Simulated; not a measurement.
Values are calculated unless marked as measured or tabulated.
All-electron atom: the mendelevium ion Md27+ in [Xe] 4f14 5d6.

Code: a radial shooting solver on a logarithmic mesh with Libxc functionals. Model: Dirac Kohn-Sham, LB94 model potential, spin-unpolarised, spherical densities, finite nucleus; open shells fill j = l - 1/2 first; Fermi nuclear charge, rms radius 5.89 fm (estimated from 0.836 A^(1/3) + 0.57 fm).

Energy parts (eV):
| part | energy |
|---|---|
| kinetic | 1258638.45 |
| electron-nucleus | -2510005.16 |
| Hartree | 299420.14 |
(The LB94 potential has no energy functional, so no total or exchange-correlation energy is given.)

Orbitals (lengths in bohr, moments of r in powers of bohr; <r^-3> diverges for s and p1/2):
orbital,occ.,eigenvalue (eV),<r^2>,<r^4>,<r^-3>
1s1/2,2,-146945.2,0.0001984,1.167e-07,-
2s1/2,2,-29097.33,0.002872,0.00001500,-
2p1/2,2,-28242.86,0.001924,8.244e-06,-
2p3/2,4,-22040.62,0.003078,0.00001867,50150
3s1/2,2,-8112.715,0.01866,0.0005314,-
3p1/2,2,-7706.560,0.01654,0.0004399,-
3p3/2,4,-6242.206,0.02251,0.0007928,12990
3d3/2,4,-5596.148,0.01668,0.0004890,2336
3d5/2,6,-5316.743,0.01824,0.0005744,1690
4s1/2,2,-2700.985,0.08464,0.01023,-
4p1/2,2,-2510.096,0.08310,0.01008,-
4p3/2,4,-2108.678,0.1080,0.01681,3624
4d3/2,4,-1804.632,0.1043,0.01651,629.3
4d5/2,6,-1733.207,0.1117,0.01883,441.4
4f5/2,6,-1334.794,0.09873,0.01653,116.8
4f7/2,8,-1314.439,0.1020,0.01756,107.9
5s1/2,2,-1145.250,0.3211,0.1412,-
5p1/2,2,-1062.842,0.3347,0.1551,-
5p3/2,4,-943.1646,0.4186,0.2401,1099
5d3/2,4,-816.6282,0.4597,0.2953,179.9
5d5/2,2,-796.3903,0.4848,0.3272,126.4

The highest occupied level is 5d5/2 at -796.39 eV. Summed over all electrons, <r^2> = 9.416 bohr^2, which gives a Langevin (diamagnetic) susceptibility term of -7.46 x 10^-6 cm^3/mol.

The calculation behind this took 0.19 s on one thread (processor not recorded).
